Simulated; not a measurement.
Pa IV, 88 electrons, occupied as [Rn] 5f2.

Method: Dirac Kohn-Sham, PBEsol, spin-unpolarised, spherical densities, point nucleus; open shells fill j = l - 1/2 first; computed with a radial shooting solver on a logarithmic mesh with Libxc functionals.

Energy parts (eV):
total: -742706.03
kinetic: 906036.78
electron-nucleus: -1911876.38
Hartree: 275698.15
exchange-correlation: -12564.58

Orbitals (lengths in bohr, moments of r in powers of bohr; r(max) is where P^2 peaks):
orbital  occ.  eigenvalue (eV)      <r>    r(max)   <1/r>  small-component weight
1s1/2       2        -112779.7  0.01386  0.008274   120.6                1.24e-01
2s1/2       2        -20992.35  0.05746   0.04934   30.40                2.92e-02
2p1/2       2        -20232.27  0.04661   0.03532   30.29                2.93e-02
2p3/2       4        -16606.53  0.05670   0.04413   22.50                2.49e-02
3s1/2       2        -5294.313   0.1496    0.1392   11.07                1.00e-02
3p1/2       2        -4949.881   0.1406    0.1290   10.96                9.96e-03
3p3/2       4        -4116.957   0.1588    0.1465   8.900                8.66e-03
3d3/2       4        -3570.874   0.1370    0.1128   8.805                8.55e-03
3d5/2       6        -3400.956   0.1424    0.1174   8.385                8.23e-03
4s1/2       2        -1354.552   0.3257    0.3101   4.739                3.62e-03
4p1/2       2        -1200.154   0.3243    0.3062   4.624                3.51e-03
4p3/2       4        -984.1482   0.3606    0.3405   3.915                3.01e-03
4d3/2       4        -738.0279   0.3580    0.3284   3.734                2.80e-03
4d5/2       6        -698.2036   0.3689    0.3383   3.587                2.68e-03
4f5/2       6        -374.9516   0.3597    0.2886   3.315                2.34e-03
4f7/2       8        -364.6857   0.3652    0.2930   3.260                2.29e-03
5s1/2       2        -315.2119   0.6825    0.6471   2.092                1.15e-03
5p1/2       2        -255.9049   0.7116    0.6670   1.978                1.05e-03
5p3/2       4        -205.5421   0.7911    0.7391   1.717                8.82e-04
5d3/2       4        -119.0335   0.8919    0.8028   1.491                6.92e-04
5d5/2       6        -111.6202   0.9205    0.8268   1.436                6.54e-04
6s1/2       2         -67.5495    1.506     1.385  0.8826                2.78e-04
6p1/2       2         -50.4713    1.675     1.514  0.7838                2.24e-04
6p3/2       4         -42.0039    1.886     1.701  0.6822                1.77e-04
5f5/2       2         -24.4263    1.476     1.101  0.8973                2.76e-04
5f7/2       0         -23.6762    1.512     1.123  0.8760                2.65e-04
6d3/2       0         -22.2481    2.550     2.210  0.4961                9.59e-05
6d5/2       0         -21.4647    2.632     2.284  0.4795                9.04e-05
7s1/2       0         -21.2146    3.341     3.118  0.3832                6.47e-05

The highest occupied level is 5f5/2 at -24.426 eV. For comparison, the ionisation energy in NIST's Atomic Spectra Database is 30.9 eV (semi-empirical). In exact Kohn-Sham theory the highest level is minus the ionisation energy, but local and semilocal functionals leave it too shallow, through self-interaction and a potential that decays too fast; potentials with the right tail come closer.

Beside tabulated values, note that spin-unpolarised runs miss the spin-polarisation part of the exchange energy of open shells.

Run time: the calculation behind this took 0.21 s on one thread of Arm Neoverse V2. The host was shared with other jobs.
